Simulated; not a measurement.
Reaction (substitution at a C–C bond): `CCCCN` + `C[S][Sn][OH]` → `C[O][Sn][S]C` + `CCCN`

Gas-phase electronic energies from the program, PBE0-D4/def2-TZVP geometries. CCSD(T)/CBS is the MP2 limit (def2-TZVPP, def2-QZVPP) plus CCSD(T) − MP2 in def2-TZVPP, frozen cores. Functionals use def2-TZVPP. B3LYP here is the variant with VWN-RPA as its local correlation; programs differ in this. def2 core potentials past Kr. For Sn outer-core shells are correlated without core-valence functions, which leaves a few kJ/mol of doubt a bond. Each species was taken in one conformer, which may not be the lowest.

```
             level  ΔE (kcal/mol)  difference from CCSD(T)/CBS
            PBE-D4           14.2                         -1.4
         r2SCAN-D4           14.7                         -0.9
           PBE0-D4           15.0                         -0.6
           ωB97X-V           14.8                         -0.8
            B2PLYP           14.5                         -1.1
               PBE           14.3                         -1.3
            r2SCAN           14.7                         -0.9
              PBE0           15.2                         -0.4
             B3LYP           13.5                         -2.1
    MP2/def2-TZVPP           16.6                          1.0
SCS-MP2/def2-TZVPP           15.5                         -0.1
   CCSD/def2-TZVPP           15.5                         -0.1
     HF/def2-QZVPP           13.3                         -2.3
    MP2/def2-QZVPP           16.7                          1.1
     MP2/CBS(def2)           16.8                          1.2
    CCSD/CBS(def2)           15.7                          0.1
       CCSD(T)/CBS           15.6                            0
```

Largest T1 diagnostic among the species: 0.016.

In def2-TZVPP, CCSD(T) changes the Hartree–Fock value by +2.0 kcal/mol (the triples alone add −0.1 kcal/mol) and MP2 changes it by +3.2 kcal/mol. From PBE to PBE0 (25 % exact exchange), in def2-TZVPP and without D4, ΔE moves by +0.8 kcal/mol.

CCSD(T)/CBS has its own doubt, a few kJ/mol and more with outer-core shells, so smaller differences from it don't rank the levels.

Wall-clock times of runs on species here (8 to 16 atoms): PBE-D4/def2-TZVPP single point (4 runs), 1.8 to 6.5 s each on 2 to 4 threads; r2SCAN-D4/def2-TZVPP single point (4 runs), 2.7 to 11 s each on 2 to 4 threads; MP2/def2-QZVPP single point (4 runs), 3.8 to 24 s each on 2 to 4 threads, plus one NVIDIA H100 GPU for one of the runs; PBE0-D4/def2-TZVP vibrational analysis, 93 s on 4 threads. They ran on various Arm Neoverse and Intel Xeon processors (where recorded). Some hosts and some GPUs were shared, so the times are rough. The program was a development build.
